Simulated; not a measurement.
Input: A basis named .json is the Basis Set Exchange file of that set.

Input:
```yaml
crystal:
  periodic: [false, false, false]
  atoms:
    - {symbol: Si, position_ang: [0.01529876, 0.01273124, 0.57681924]}
    - {symbol: F, position_ang: [1.02401244, -0.69021782, -0.46109671]}
    - {symbol: F, position_ang: [-1.04781051, 0.67041367, -0.43617766]}
basis:
  gaussian:
    orbitals: cc-pV_Q+d_Z.json
hamiltonian:
  xc: pbe
magnetization: {spin_polarized: false}
correlation: {method: rpa, electrons: outside_noble_gas}
```

Predict the final energy.

-488.99929 Eh (RPA@PBE/cc-pV(Q+d)Z). The basis has 174 functions.
